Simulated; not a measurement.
Values are calculated unless marked as measured or tabulated.
Ionisation ladder of californium, from Cf XXIX to Cf XLI. Each ion is in the ground configuration listed by NIST, and IE = E(next ion) - E(this ion). Code: a radial shooting solver on a logarithmic mesh with Libxc functionals. Model: scalar-relativistic Kohn-Sham, PBE, spin-polarised, spherical densities, finite nucleus; open shells are filled with parallel spins first (spin-orbit coupling, left out, can overturn this in heavy ions); Fermi nuclear charge, rms radius 5.84 fm (estimated from 0.836 A^(1/3) + 0.57 fm).

species,configuration,"IE, Delta-SCF (eV)",<r> HOMO (bohr),"IE, NIST (eV)",kind,error (eV)
Cf XXIX,[Xe] 4f14 5d2,806.36,0.668,814,theory,-7.6
Cf XXX,[Xe] 4f14 5d1,839.72,0.663,847,theory,-7.3
Cf XXXI,[Xe] 4f14,1031.6,0.610,1010,theory,+21.6
Cf XXXII,[Kr] 4d10 4f14 5s2 5p5,1067.7,0.606,1050,theory,+17.7
Cf XXXIII,[Kr] 4d10 4f14 5s2 5p4,1103.8,0.602,1090,theory,+13.8
Cf XXXIV,[Kr] 4d10 4f14 5s2 5p3,1148.8,0.598,1120,theory,+28.8
Cf XXXV,[Kr] 4d10 4f14 5s2 5p2,1185.8,0.595,1250,theory,-64.2
Cf XXXVI,[Kr] 4d10 4f14 5s2 5p1,1222.9,0.591,1300,theory,-77.1
Cf XXXVII,[Kr] 4d10 4f14 5s2,1428.9,0.541,1420,theory,+8.9
Cf XXXVIII,[Kr] 4d10 4f14 5s1,1472.8,0.539,1470,theory,+2.8
Cf XXXIX,[Kr] 4d10 4f14,1751.7,0.301,1620,theory,+131.7
Cf XL,[Kr] 4d10 4f13,1823.2,0.298,1700,theory,+123.2
Cf XLI,[Kr] 4d10 4f12,1895.6,0.296,1790,theory,+105.6

Reference values: NIST Atomic Spectra Database (exp. = measured, semi-emp. = semi-empirical, theory = theoretical value adopted there). The ionisation energy per charge of the ion left behind rises most, in proportion, at Cf XXXI ([Xe] 4f14), from 27.991 to 33.276 eV. Open shells are spherical and high-spin; term and fine-structure splittings are not resolved. Spin-orbit splitting is averaged out at the scalar-relativistic level.

Cost: 14 timed runs behind this needed 0.22 to 4 s of wall time each (median 0.27 s), on one thread (processor not recorded).
